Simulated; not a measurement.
Reaction (formal exchange of groups at the Si–Al bond): `CS[SiH2][AlH][NH2]` + `BO` → `CS[SiH2]BO` + `[NH2][AlH2]`

Calculated with an electronic-structure code (gas phase, PBE0-D4/def2-TZVP geometries, no zero-point term in ΔE). CCSD(T)/CBS is the MP2 limit (def2-TZVPP, def2-QZVPP) plus CCSD(T) − MP2 in def2-TZVPP, frozen cores. This one scheme is used for every species. DFT in def2-TZVPP. B3LYP here is the variant with VWN-RPA as its local correlation; programs differ in this. Each species was taken in one conformer, which may not be the lowest.

`CS[SiH2][AlH][NH2]`:

Z-matrix (Å, degrees):
```
C
S 1 1.814
H 1 1.092 2 111.7
H 1 1.090 2 106.9 3 118.8
H 1 1.091 2 110.9 3 -122.7
Si 2 2.151 1 99.8 3 58.2
Al 6 2.450 2 106.7 1 -62.5
H 6 1.489 2 103.8 1 177.2
H 6 1.496 2 109.4 1 62.6
N 7 1.771 6 117.2 2 80.0
H 7 1.586 6 125.4 2 -93.6
H 10 1.008 7 124.7 6 -174.8
H 10 1.007 7 125.2 6 8.9
```

`BO`:

Cartesian coordinates in Å:
```
B -0.207 0.109 -0.350
O 0.873 -0.130 0.420
H -0.001 0.464 -1.473
H -1.317 -0.033 0.090
H 0.653 -0.411 1.312
```

`CS[SiH2]BO`:

Z-matrix (Å, degrees):
```
C
S 1 1.816
H 1 1.091 2 111.1
H 1 1.090 2 106.8 3 -118.3
H 1 1.090 2 111.6 3 123.1
Si 2 2.137 1 99.5 3 -60.4
B 6 2.033 2 109.7 1 -58.4
H 6 1.499 2 109.8 1 63.3
H 6 1.487 2 105.0 1 179.9
O 7 1.351 6 122.8 2 112.4
H 7 1.200 6 121.7 2 -64.8
H 10 0.962 7 114.1 6 3.1
```

`[NH2][AlH2]`:

Cartesian coordinates in Å:
```
N 0.646 -0.471 -0.491
Al -0.570 0.416 0.434
H 1.206 -0.078 -1.231
H 0.878 -1.441 -0.355
H -0.803 1.941 0.080
H -1.357 -0.367 1.563
```

| level | ΔE (kJ/mol) | difference from CCSD(T)/CBS |
| --- | --- | --- |
| PBE0-D4 | 33.3 | 3.2 |
| B3LYP-D4 | 30.3 | 0.2 |
| ωB97X-V | 27.2 | -2.9 |
| r2SCAN | 29.2 | -0.9 |
| PBE0 | 31.7 | 1.6 |
| HF/def2-TZVPP | 27.1 | -3.0 |
| CCSD(T)/def2-TZVPP | 29.8 | -0.3 |
| HF/def2-QZVPP | 26.6 | -3.5 |
| SCS-MP2/def2-QZVPP | 28.2 | -1.9 |
| CCSD/CBS(def2) | 29.4 | -0.7 |
| CCSD(T)/CBS | 30.1 | 0 |

Largest T1 diagnostic among the species: 0.014.

CCSD(T)/CBS has its own doubt, a few kJ/mol and more with outer-core shells, so smaller differences from it don't rank the levels.

Wall-clock times of runs on species here (5 to 13 atoms): PBE0-D4/def2-TZVPP single point (4 runs), 0.65 to 5.5 s each on 2 to 4 threads; B3LYP-D4/def2-TZVPP single point (4 runs), 0.85 to 8.5 s each on 2 to 4 threads; MP2/def2-QZVPP single point (2 runs), 41 to 48 s each on 4 threads; PBE0-D4/def2-TZVP relaxation (4 runs), 3.9 to 86 s each on 2 to 4 threads; CCSD(T)/def2-QZVPP single point (2 runs), 37 to 77 s each on 2 threads; CCSD(T)/def2-TZVPP single point (4 runs), 2.5 s to 5.1 min each on 2 to 4 threads. They ran on Arm Neoverse V1 or Arm Neoverse V2 (where recorded). Some hosts were shared with other jobs. The program was a development build.
